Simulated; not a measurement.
Values are calculated unless marked as measured or tabulated.
All-electron atom: Pu93+ in 1s0.5 2p0.5 (fractional occupations, a model configuration). Level of theory: Dirac Kohn-Sham, HCTH/407, spin-unpolarised, spherical densities, point nucleus; open shells fill j = l - 1/2 first (a radial shooting solver on a logarithmic mesh with Libxc functionals).

Normalised radial functions P(r) = r R(r) (large component), r in bohr:

r           1s1/2    2s1/2   2p1/2
0.0007715  2.5657   1.1090  0.1926
0.0009274  2.8902   1.2447  0.2256
0.001115   3.2462   1.3916  0.2651
0.001351   3.6506   1.5556  0.3151
0.001624   4.0674   1.7208  0.3734
0.001952   4.5084   1.8900  0.4443
0.002346   4.9663   2.0575  0.5309
0.00282    5.4298   2.2154  0.6368
0.003389   5.8834   2.3525  0.7664
0.004074   6.3064   2.4543  0.9248
0.004897   6.6724   2.5022  1.1176
0.005886   6.9501   2.4737  1.3505
0.007132   7.1081   2.3346  1.6421
0.008573   7.0962   2.0684  1.9714
0.01031    6.8932   1.6463  2.3495
0.01239    6.4794   1.0511  2.7700
0.01489    5.8545   0.2802  3.2173
0.0179     5.0445  -0.6439  3.6635
0.02151    4.1055  -1.6653  4.0665
0.02586    3.1199  -2.6897  4.3707
0.03108    2.1834  -3.5881  4.5126
0.03766    1.3533  -4.2344  4.4245
0.04527    0.7572  -4.4454  4.0783
0.05441    0.3667  -4.1985  3.4882
0.06541    0.1493  -3.5427  2.7248
0.07862    0.0494  -2.6358  1.9076
0.0945     0.0127  -1.6968  1.1700
0.1136     0.0024  -0.9218  0.6115
0.1365     0.0003  -0.4096  0.2635
0.1641     0.0000  -0.1434  0.0900

1s1/2: eigenvalue -138620 eV, 0 radial nodes, <r> = 0.0131 bohr, 90 % of the charge inside 0.0242 bohr. 2s1/2 (empty): eigenvalue -35692 eV, 1 radial node at r = 0.0158 bohr, <r> = 0.0518 bohr, 90 % of the charge inside 0.0818 bohr. 2p1/2: eigenvalue -35613 eV, 0 radial nodes, <r> = 0.0412 bohr, 90 % of the charge inside 0.0696 bohr.

Run time: the run behind this took 0.02 s of wall time on one thread of Arm Neoverse V2. The host was shared with other jobs.
